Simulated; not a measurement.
Values are calculated unless marked as measured or tabulated.
Q: Species: Po III. Configuration: [Hg] 6p1 7p1 (not the ground configuration). Code: a radial shooting solver on a logarithmic mesh with Libxc functionals. Model: Dirac Kohn-Sham, revPBE, spin-unpolarised, spherical densities, point nucleus; open shells fill j = l - 1/2 first. Some entries of the table are withheld. Estimate them.

orbital  occ.  eigenvalue (hartree)  <r^2> (bohr^2)  <1/r> (bohr^-1)
1s1/2       2             -3422.810       0.0003352            105.4
2s1/2       2             -617.8495        0.005014            26.16
2p1/2       2                   (1)        0.003517            26.08
2p3/2       4                   (2)        0.004695            20.52
3s1/2       2             -150.5594         0.03246            9.581
3p1/2       2             -139.7043         0.02944            9.484
3p3/2       4             -119.4172         0.03573            8.026
3d3/2       4             -101.7529         0.02715            7.927
3d5/2       6             -97.47048         0.02885            7.608
4s1/2       2             -35.65377          0.1545            4.077
4p1/2       2             -30.91653          0.1562            3.965
4p3/2       4             -25.88404          0.1866            3.462
4d3/2       4             -18.21081          0.1921            3.269
4d5/2       6             -17.27203          0.2024            3.157
4f5/2       6              -7.29379          0.2161            2.836
5s1/2       2              -7.12478          0.7348            1.719
4f7/2       8              -7.07410          0.2222            2.794
5p1/2       2              -5.45950          0.8316            1.599
5p3/2       4              -4.46284           1.009            1.415
5d3/2       4              -2.11679           1.502              (3)
5d5/2       6              -1.98901           1.603              (4)
6s1/2       2              -1.37304           4.195           0.6691
6p1/2       1              -0.97614           5.602           0.5748
6p3/2       0              -0.84595           6.873           0.5137
7s1/2       0              -0.45926           22.38           0.2795
6d3/2       0              -0.42390           16.07           0.3331
6d5/2       0              -0.41406           16.91           0.3238
7p1/2       1              -0.36474           29.40           0.2441
7p3/2       0              -0.33840           33.08           0.2315

A: 
(1) 2p1/2 eigenvalue (hartree): -593.7858
(2) 2p3/2 eigenvalue (hartree): -503.4954
(3) 5d3/2 <1/r> (bohr^-1): 1.149
(4) 5d5/2 <1/r> (bohr^-1): 1.108

Timing: the calculation behind this took 0.21 s of wall time on one thread (processor not recorded).
